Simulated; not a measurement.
The curium anion Cm- inside a hard spherical wall (all orbitals vanish at R), configuration held at [Rn] 5f7 6d2 7s2 and not refilled when levels cross. Method: scalar-relativistic Kohn-Sham, LDA (Slater exchange, VWN5 correlation), spin-polarised, spherical densities, finite nucleus; open shells are filled with parallel spins first (spin-orbit coupling, left out, can overturn this in heavy ions); Fermi nuclear charge, rms radius 5.8153 fm; computed with a radial shooting solver on a logarithmic mesh with Libxc functionals. Eigenvalues in eV for spin up, with the zero of energy where the potential of the charges vanishes at infinity; a dash marks a level that is unbound or too diffuse for the functional's potential to be trusted. A positive occupied level is held by the wall or, in an anion where self-interaction has pushed it up, behind a barrier. The pressure on the wall is -dE/dV.

| R (bohr) | E (hartree) | kinetic (hartree) | e(6p) | e(5f) | e(7s) | e(7p, empty) | e(6d) | e(7d, empty) | pressure (GPa) |
|---|---|---|---|---|---|---|---|---|---|
| 15 | -31184.3679 | 37302.056 | -21.718 | -2.809 | -0.507 | 2.067 | 2.093 | 3.563 | 0.00904 |
| 12 | -31184.3630 | 37302.070 | -21.286 | -2.375 | -0.214 | 2.551 | 2.453 | 5.001 | 0.0475 |
| 8 | -31184.3146 | 37302.276 | -19.447 | -0.517 | 1.170 | 4.842 | 4.061 | 10.547 | 1.28 |
| 7 | -31184.2621 | 37302.487 | -18.306 | 0.647 | 2.206 | 6.529 | 5.130 | 14.051 | 3.60 |
| 6 | -31184.1443 | 37302.932 | -16.560 | 2.461 | 4.128 | 9.634 | 6.905 | 19.944 | 11.4 |
| 1.5 | -31065.9187 | 37693.797 | 249.35 | 192.34 | 593.05 | 693.54 | 347.54 | 798.38 | 342000 |

Time and hardware: 6 timed runs behind this took 0.33 to 0.4 s of wall time each (median 0.36 s), on one thread (processor not recorded).
